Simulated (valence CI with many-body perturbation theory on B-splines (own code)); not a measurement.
Po II: electric-dipole lines

Calculated by valence CI with perturbative core correlation (CI+MBPT): five valence electrons over a frozen Dirac-Fock core [Xe] 4f14 5d10, a basis of 9 s, 9 p, 8 d, 6 f, 3 g, 1 h functions for each j, with the one-electron correlation potential Σ1, the two-electron term Σ2, the three-electron term Σ3, Breit, model QED; selected CI, second order for the rest, scaled by the run's own slope (own B-spline code, finite nucleus).

Mean errors against measured p-block spectra of neutral and singly charged atoms are about 60 cm⁻¹ for light ones, 150 cm⁻¹ for heavy ones and 200 to 350 for 6p and 7p shells, the worst levels three or four times that. Among the levels kept, up to 1000 cm⁻¹ of a level comes from second order outside the variational space, and about a tenth of that is noise between levels of different J, which matters for small intervals.

Lines 1 to 50 of 222 in falling wavelength, among levels below 110164 cm⁻¹, chosen from the strongest by gf and those to the six lowest levels. Wavelengths and rates use the calculated energies, so an error of 300 cm⁻¹ moves a line at 47280 Å by 14 % and its rate by three times that or more. Electric multipoles are in the length gauge, E1 and E2 with the static RPA response of the core. Weak lines are less certain than strong ones. Lines between different terms over intervals too small for the method are left out, as are lines whose strength nearly cancels. Where a level lies close to another of its J and parity, the split of strength between their lines is uncertain. The highest levels of a list are the least certain.

Levels are named by their leading jj configuration (3d3/2^4 stands for four electrons in 3d with j = 3/2), which in mixed levels can hold well under half, so a name can repeat and another be missing. Letters in brackets count levels of one name in rising energy.

| λ vac (Å) | Upper | Lower | A (s⁻¹) | S (a.u.) with core polarisation | S without |
| --- | --- | --- | --- | --- | --- |
| 47280 | (6s^2 6p1/2 6p3/2 7p1/2) J=5/2 | (6s^2 6p1/2^2 7d3/2) J=3/2 | 9.40e+04 | 2.94e+01 | 2.94e+01 |
| 42690 | (5f7/2 6s^2 6p1/2^2) J=7/2 | (6s^2 6p1/2 6p3/2 6d3/2) J=5/2 [b] | 2.58e+05 | 7.93e+01 | 7.93e+01 |
| 42350 | (6s^2 6p1/2 6p3/2 7p3/2) J=3/2 [b] | (6s^2 6p1/2^2 7d5/2) J=5/2 | 1.36e+05 | 2.04e+01 | 2.04e+01 |
| 41220 | (6s^2 6p1/2^2 7d5/2) J=5/2 | (5f7/2 6s^2 6p1/2^2) J=7/2 | 3.55e+05 | 7.35e+01 | 7.34e+01 |
| 36360 | (6s^2 6p1/2 6p3/2 6d5/2) J=3/2 [b] | (5f5/2 6s^2 6p1/2^2) J=5/2 | 1.16e+05 | 1.11e+01 | 1.11e+01 |
| 33210 | (6s^2 6p1/2 6p3/2 6d5/2) J=5/2 [b] | (5f7/2 6s^2 6p1/2^2) J=7/2 | 1.02e+05 | 1.11e+01 | 1.11e+01 |
| 32660 | (6s^2 6p1/2^2 8p3/2) J=3/2 | (6s^2 6p1/2^2 7d3/2) J=3/2 | 2.04e+05 | 1.41e+01 | 1.41e+01 |
| 31500 | (6s^2 6p1/2 6p3/2 7p1/2) J=5/2 | (6s^2 6p1/2 6p3/2 6d3/2) J=5/2 [b] | 1.27e+05 | 1.18e+01 | 1.18e+01 |
| 24260 | (6s^2 6p1/2^2 8p3/2) J=3/2 | (6s^2 6p1/2 6p3/2 6d3/2) J=5/2 [b] | 2.37e+06 | 6.69e+01 | 6.70e+01 |
| 22020 | (6s^2 6p1/2 6p3/2 7p3/2) J=5/2 [b] | (6s^2 6p1/2 6p3/2 6d5/2) J=7/2 [b] | 1.61e+06 | 5.08e+01 | 5.08e+01 |
| 20810 | (6s^2 6p1/2^2 9s) J=1/2 | (6s^2 6p1/2 6p3/2 7p1/2) J=3/2 [b] | 3.43e+06 | 3.05e+01 | 3.05e+01 |
| 19480 | (6s^2 6p1/2 6p3/2 7p3/2) J=1/2 [b] | (6s^2 6p1/2 6p3/2 6d5/2) J=3/2 [b] | 3.12e+06 | 2.28e+01 | 2.28e+01 |
| 18820 | (6s^2 6p1/2^2 8p1/2) J=1/2 | (6s^2 6p1/2^2 8s) J=1/2 [b] | 4.21e+06 | 2.77e+01 | 2.78e+01 |
| 18100 | (5f5/2 6s^2 6p1/2^2) J=5/2 | (6s^2 6p1/2 6p3/2 6d3/2) J=7/2 | 4.33e+05 | 7.61e+00 | 7.59e+00 |
| 18090 | (6s^2 6p1/2^2 7p1/2) J=1/2 | (6s^2 6p1/2^2 6d3/2) J=3/2 | 3.72e+06 | 2.17e+01 | 2.18e+01 |
| 18050 | (5f7/2 6s^2 6p1/2^2) J=7/2 | (6s^2 6p1/2 6p3/2 6d5/2) J=5/2 [a] | 3.41e+05 | 7.92e+00 | 7.91e+00 |
| 17360 | (6s^2 6p1/2 6p3/2 7p3/2) J=1/2 [b] | (6s^2 6p1/2 6p3/2 6d5/2) J=1/2 | 2.53e+06 | 1.31e+01 | 1.31e+01 |
| 16340 | (6s^2 6p1/2 6p3/2 7p1/2) J=5/2 | (6s^2 6p1/2 6p3/2 6d3/2) J=3/2 [b] | 6.33e+05 | 8.19e+00 | 8.24e+00 |
| 16330 | (6s^2 6p1/2 6p3/2 7p3/2) J=3/2 [a] | (6s^2 6p1/2 6p3/2 6d5/2) J=5/2 [a] | 1.95e+06 | 1.68e+01 | 1.68e+01 |
| 16220 | (6s^2 6p1/2^2 9s) J=1/2 | (6s^2 6p1/2^2 8p3/2) J=3/2 | 1.44e+07 | 6.06e+01 | 6.05e+01 |
| 16180 | (6s^2 6p1/2 6p3/2 7p1/2) J=3/2 [a] | (6s^2 6p1/2 6p3/2 6d3/2) J=5/2 [a] | 2.68e+06 | 2.24e+01 | 2.24e+01 |
| 15390 | (6s^2 6p3/2^2 7s) J=3/2 | (6s^2 6p1/2^2 8p1/2) J=1/2 | 1.52e+06 | 1.09e+01 | 1.09e+01 |
| 15220 | (6s^2 6p1/2^2 8p1/2) J=1/2 | (6s^2 6p1/2^2 8s) J=1/2 [a] | 9.17e+06 | 3.19e+01 | 3.20e+01 |
| 14720 | (6s^2 6p1/2^2 8p3/2) J=3/2 | (6s^2 6p1/2^2 8s) J=1/2 [b] | 7.11e+06 | 4.48e+01 | 4.49e+01 |
| 14670 | (6s^2 6p1/2 6p3/2 7p1/2) J=1/2 | (6s^2 6p1/2 6p3/2 6d3/2) J=3/2 [a] | 2.54e+06 | 7.91e+00 | 7.93e+00 |
| 14430 | (6s^2 6p1/2 6p3/2 7p1/2) J=5/2 | (6s^2 6p1/2 6p3/2 6d3/2) J=7/2 | 2.60e+06 | 2.31e+01 | 2.32e+01 |
| 13790 | (6s^2 6p1/2^2 7p3/2) J=3/2 | (6s^2 6p1/2^2 6d5/2) J=5/2 | 7.46e+06 | 3.86e+01 | 3.86e+01 |
| 13080 | (6s^2 6p1/2^2 9s) J=1/2 | (6s^2 6p1/2^2 8p1/2) J=1/2 | 1.20e+07 | 2.66e+01 | 2.65e+01 |
| 12620 | (6s^2 6p1/2 6p3/2 7p1/2) J=3/2 [a] | (6s^2 6p1/2 6p3/2 6d3/2) J=3/2 [a] | 1.34e+06 | 5.31e+00 | 5.31e+00 |
| 12420 | (6s^2 6p1/2^2 8p3/2) J=3/2 | (6s^2 6p1/2^2 8s) J=1/2 [a] | 9.10e+06 | 3.44e+01 | 3.45e+01 |
| 12270 | (6s^2 6p1/2 6p3/2 7p3/2) J=1/2 [a] | (6s^2 6p1/2 6p3/2 6d5/2) J=3/2 [a] | 6.65e+06 | 1.21e+01 | 1.21e+01 |
| 12270 | (6s^2 6p1/2 6p3/2 7p1/2) J=3/2 [b] | (6s^2 6p1/2^2 8s) J=1/2 [b] | 8.81e+05 | 3.21e+00 | 3.22e+00 |
| 11870 | (6s^2 6p1/2 6p3/2 7p1/2) J=3/2 [b] | (6s^2 6p1/2 6p3/2 6d3/2) J=3/2 [b] | 1.93e+06 | 6.36e+00 | 6.37e+00 |
| 11710 | (5f5/2 6s^2 6p1/2^2) J=5/2 | (6s^2 6p1/2 6p3/2 6d5/2) J=7/2 [a] | 3.49e+06 | 1.66e+01 | 1.66e+01 |
| 11520 | (6s^2 6p1/2 6p3/2 7p1/2) J=3/2 [b] | (6s^2 6p1/2 6p3/2 6d5/2) J=5/2 [a] | 1.60e+06 | 4.82e+00 | 4.82e+00 |
| 11350 | (5f5/2 6s^2 6p1/2^2) J=5/2 | (6s^2 6p1/2 6p3/2 6d3/2) J=5/2 [a] | 1.20e+06 | 5.18e+00 | 5.19e+00 |
| 10920 | (6s^2 6p1/2 6p3/2 7p3/2) J=7/2 | (6s^2 6p1/2 6p3/2 6d5/2) J=9/2 | 1.14e+07 | 5.85e+01 | 5.85e+01 |
| 10900 | (6s^2 6p1/2 6p3/2 7p3/2) J=5/2 [a] | (6s^2 6p1/2 6p3/2 6d5/2) J=7/2 [a] | 8.43e+06 | 3.23e+01 | 3.23e+01 |
| 10630 | (6s^2 6p1/2 6p3/2 7p1/2) J=3/2 [b] | (6s^2 6p1/2^2 8s) J=1/2 [a] | 8.28e+06 | 1.96e+01 | 1.97e+01 |
| 10240 | (6s^2 6p1/2 6p3/2 7p3/2) J=1/2 [a] | (6s^2 6p1/2 6p3/2 6d3/2) J=1/2 | 4.29e+06 | 4.55e+00 | 4.56e+00 |
| 10200 | (6s^2 6p1/2 6p3/2 7p3/2) J=3/2 [b] | (6s^2 6p1/2^2 8s) J=1/2 [b] | 2.53e+06 | 5.30e+00 | 5.31e+00 |
| 10040 | (6s^2 6p1/2 6p3/2 7p3/2) J=3/2 [a] | (6s^2 6p1/2 6p3/2 6d3/2) J=5/2 [a] | 2.07e+06 | 4.13e+00 | 4.14e+00 |
| 9972 | (6s^2 6p1/2^2 7p3/2) J=3/2 | (6s^2 6p1/2^2 6d3/2) J=3/2 | 1.98e+06 | 3.87e+00 | 3.87e+00 |
| 9927 | (6s^2 6p1/2 6p3/2 7p3/2) J=3/2 [b] | (6s^2 6p1/2 6p3/2 6d3/2) J=3/2 [b] | 1.47e+06 | 2.84e+00 | 2.85e+00 |
| 9793 | (6s^2 6p1/2 6p3/2 7p1/2) J=5/2 | (6s^2 6p1/2 6p3/2 6d3/2) J=5/2 [a] | 1.17e+06 | 3.25e+00 | 3.25e+00 |
| 9708 | (6s^2 6p1/2 6p3/2 7p3/2) J=7/2 | (6s^2 6p1/2 6p3/2 6d3/2) J=7/2 | 3.74e+06 | 1.35e+01 | 1.35e+01 |
| 9682 | (6s^2 6p1/2 6p3/2 7p3/2) J=3/2 [b] | (6s^2 6p1/2 6p3/2 6d5/2) J=5/2 [a] | 2.87e+06 | 5.14e+00 | 5.14e+00 |
| 9165 | (6s^2 6p1/2 6p3/2 7p1/2) J=1/2 | (6s^2 6p1/2 6p3/2 7s) J=3/2 [b] | 4.91e+06 | 3.73e+00 | 3.74e+00 |
| 8838 | (6s^2 6p1/2 6p3/2 7p3/2) J=5/2 [b] | (6s^2 6p1/2 6p3/2 6d5/2) J=5/2 [a] | 2.94e+06 | 6.01e+00 | 5.99e+00 |
| 8543 | (6s^2 6p1/2 6p3/2 7p3/2) J=3/2 [a] | (6s^2 6p1/2 6p3/2 6d3/2) J=3/2 [a] | 3.49e+06 | 4.30e+00 | 4.32e+00 |

Cost: the calculation behind this took 11 min of wall time on one thread of Intel Xeon at 2.3 GHz. The host was shared with other jobs, which can slow a run.
